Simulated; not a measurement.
Species: Bk IV. Configuration: [Rn] 5f8 (the NIST ground configuration).

All-electron calculation, Dirac Kohn-Sham, BLYP, spin-unpolarised, spherical densities, finite nucleus; open shells fill j = l - 1/2 first; Fermi nuclear charge, rms radius 5.82 fm (estimated from 0.836 A^(1/3) + 0.57 fm). Program: a radial shooting solver on a logarithmic mesh with Libxc functionals.

Energy parts (hartree):
| part | energy |
|---|---|
| total | -32199.0383 |
| kinetic | 40601.2723 |
| electron-nucleus | -84094.0176 |
| Hartree | 11822.9507 |
| exchange-correlation | -529.2436 |

Orbitals (lengths in bohr, moments of r in powers of bohr; r(90%) holds 90 % of the orbital's charge):
orbital  occ.  eigenvalue (hartree)  r(90%)  small-component weight
1s1/2       2             -4841.261  0.0235                1.44e-01
2s1/2       2             -923.6872  0.0827                3.44e-02
2p1/2       2             -893.6045  0.0712                3.46e-02
2p3/2       4             -709.9604  0.0857                2.86e-02
3s1/2       2             -237.8337   0.201                1.19e-02
3p1/2       2             -223.8269   0.193                1.19e-02
3p3/2       4             -180.9291   0.220                1.01e-02
3d3/2       4             -158.6897   0.196                9.99e-03
3d5/2       6             -150.2594   0.203                9.56e-03
4s1/2       2             -63.16936   0.421                4.41e-03
4p1/2       2             -56.69725   0.422                4.31e-03
4p3/2       4             -45.21577   0.475                3.62e-03
4d3/2       4             -34.91929   0.478                3.41e-03
4d5/2       6             -32.84838   0.494                3.25e-03
4f5/2       6             -19.28516   0.491                2.91e-03
4f7/2       8             -18.72173   0.499                2.84e-03
5s1/2       2             -15.12143   0.849                1.49e-03
5p1/2       2             -12.49641   0.884                1.39e-03
5p3/2       4              -9.60360   0.998                1.14e-03
5d3/2       4              -5.74450    1.12                9.34e-04
5d5/2       6              -5.31308    1.16                8.79e-04
6s1/2       2              -2.99259    1.87                3.68e-04
6p1/2       2              -2.20777    2.10                2.97e-04
6p3/2       4              -1.73187    2.44                2.19e-04
5f5/2       6              -1.17344    1.84                4.55e-04
5f7/2       2              -1.11589    1.89                4.33e-04
6d3/2       0              -0.87487    3.49                1.08e-04
7s1/2       0              -0.87427    4.31                7.20e-05
6d5/2       0              -0.83836    3.63                9.88e-05

The highest occupied level is 5f7/2 at -30.365 eV. The density falls to 0.001 e/bohr^3 at r = 3.44 bohr.

Run time: the run behind this took 0.28 s of wall time on one thread (processor not recorded).
